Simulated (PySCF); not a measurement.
## [Ho(NCS)2]+ at several levels of theory

Computed with PySCF 2.14.0 (density fitting, no spin-orbit coupling) at the geometry relaxed with PBE0:

```xyz
7
[Ho(NCS)2]+ (singlet in the valence; each metal's 4f electrons, 10 of them, lie in its core potential, out of spins and levels)
Ho    0.0000    0.0000   -1.1529
N     1.7083    0.0000    0.0035
C     2.6292    0.0000    0.8056
S     3.8108    0.0000    1.8144
N    -1.7083    0.0000    0.0035
C    -2.6292    0.0000    0.8056
S    -3.8108    0.0000    1.8144
```

| level | basis | state | HOMO (eV) | gap (eV) | charge on Ho1 (e) | population of f-type functions on Ho1 (polarisation alone where 4f lies in the core) | dipole about the centre of mass (D) | largest force component (eV/Å) |
| --- | --- | --- | --- | --- | --- | --- | --- | --- |
| PBE0 | Ho lcecp-1-SVP with ECP56, N def2-SVP, C def2-SVP, S def2-SVP | singlet | -11.06 | 3.75 | 1.42 | 0.05 | 6.55 | 0.01 |
| PBE0 | Ho lcecp-1-TZVP with ECP56, N def2-TZVP, C def2-TZVP, S def2-TZVP | singlet | -11.02 | 3.73 | 1.75 | 0.05 | 6.55 | 0.42 |

In the lcecp rows the 4f levels are missing from HOMO and gap, and the state counts the valence alone.

Charges are Mulliken's, which hang on the basis. The relaxation used the grid (50, 194), these runs (75, 302) or, all-electron (x2c bases, spin-free X2C Hamiltonian), (99, 590).

Task: A further run in the first row's basis gives HOMO (eV) -12.12, gap (eV) 5.48, charge on Ho1 (e) 1.40, population of f-type functions on Ho1 (polarisation alone where 4f lies in the core) 0.05, dipole about the centre of mass (D) 6.80, largest force component (eV/Å) 0.20. Which level was it?
A. revPBE
B. CAM-B3LYP

Result: B. The others give HOMO -9.97 eV (revPBE).

In the first row's basis the gap widens with exact exchange: 2.1 eV for revPBE (none); 3.8 eV for PBE0 (a fixed share); 5.5 eV for CAM-B3LYP (rising or full at long range).

An lcecp potential fixes the number of 4f electrons, so in runs with it no electron can move into or out of that shell.

Time and hardware: 4 timed runs behind this (inputs of 7 atoms) took 7.1 to 24 s of wall time each, on 2 threads of Arm Neoverse V2. The hosts were shared with other jobs, which can slow a run.
